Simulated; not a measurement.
Consider the ligand exchange at the Si–C bond: `BOC[SiH2]C` + NH₃ → `C[SiH2]N` + `BOC`.

Program: an electronic-structure code. Geometries: PBE0-D4/def2-TZVP. ΔE: electronic, gas phase. CBS: MP2 limit from def2 TZ/QZ plus the TZ coupled-cluster correction, frozen cores. This one scheme is used for every species. Functionals use def2-TZVPP. One conformer a species, not always the lowest.

`BOC[SiH2]C`:

Cartesian coordinates in Å:
```
B 1.306 2.224 0.100
O 0.218 1.461 -0.074
C -0.251 0.562 0.930
Si -0.078 -1.226 0.328
C -0.978 -1.469 -1.288
H 1.910 2.191 1.140
H 1.626 2.921 -0.819
H 0.297 0.715 1.867
H -1.303 0.796 1.121
H -0.629 -2.109 1.395
H 1.374 -1.519 0.171
H -2.051 -1.299 -1.166
H -0.836 -2.483 -1.669
H -0.605 -0.766 -2.036
```

NH₃:

Cartesian coordinates in Å:
```
N -0.011 0.074 -0.272
H -0.551 0.702 0.312
H -0.376 -0.858 -0.123
H 0.938 0.082 0.083
```

`C[SiH2]N`:

Z-matrix (Å, degrees):
```
C
Si 1 1.871
H 1 1.093 2 111.2
H 1 1.094 2 110.5 3 119.8
H 1 1.093 2 111.2 3 -120.4
N 2 1.720 1 116.4 3 60.2
H 2 1.489 1 108.4 3 -179.4
H 2 1.489 1 108.4 3 -60.3
H 6 1.007 2 120.7 1 73.7
H 6 1.007 2 120.7 1 -73.5
```

`BOC`:

Cartesian coordinates in Å:
```
B 0.986 -0.453 0.802
O 0.548 0.485 -0.048
C -0.729 0.420 -0.650
H 0.288 -1.393 1.079
H 2.084 -0.302 1.255
H -1.276 -0.470 -0.326
H -1.293 1.314 -0.377
H -0.608 0.400 -1.734
```

Question: Is it downhill or uphill in electronic energy at CCSD(T)/CBS, and by how much? (An estimate is asked.)

Answer: Computed: Downhill: ΔE = -59.9 kJ/mol.

Question: What do these levels give: BLYP-D4, BHLYP-D4, B2PLYP, revPBE, r2SCAN, PBE0, r2SCANh, RPA@PBE/def2-TZVPP, HF/def2-SVP, CCSD(T)/def2-TZVPP, MP2/def2-QZVPP, SCS-MP2/def2-QZVPP? (Estimate.)

Answer: the program gave: BLYP-D4 -55.8, BHLYP-D4 -65.4, B2PLYP -64.7, revPBE -55.8, r2SCAN -60.8, PBE0 -59.9, r2SCANh -62.0, RPA@PBE/def2-TZVPP -57.7, HF/def2-SVP -72.7, CCSD(T)/def2-TZVPP -59.4, MP2/def2-QZVPP -62.6, SCS-MP2/def2-QZVPP -65.0 kJ/mol.

Question: What do rigid-rotor, harmonic-oscillator terms from PBE0-D4/def2-TZVP frequencies (298.15 K, 1 bar) make of the CCSD(T)/CBS value? (Best estimate.)

Answer: Computed: ΔZPE = +2.3 kJ/mol, ΔH = -59.3 kJ/mol, ΔS = 18 J/(mol·K), ΔG = -64.8 kJ/mol.

Largest T1 diagnostic among the species: 0.014.

From PBE to PBE0 (25 % exact exchange), in def2-TZVPP and without D4, ΔE moves by −4.3 kJ/mol. At CCSD(T), def2-SVP lies +3.1 kJ/mol from the extrapolated value and def2-TZVPP +0.4 kJ/mol.

Wall-clock times of runs on species here (4 to 14 atoms): CCSD(T)/def2-SVP single point (4 runs), 0.51 to 8.5 s each; PBE0-D4/def2-TZVPP single point (4 runs), 0.46 to 3.8 s each; BHLYP-D4/def2-TZVPP single point (4 runs), 0.95 to 3.7 s each; PBE0-D4/def2-TZVP relaxation (4 runs), 2.4 to 33 s each; MP2/def2-QZVPP single point (3 runs), 5 to 35 s each; PBE0-D4/def2-TZVP vibrational analysis (4 runs), 7.5 s to 3.7 min each. They ran on 2 to 4 threads of AMD EPYC 7R13 or Arm Neoverse V1 (where recorded). Some hosts were shared, and the program was a development build.
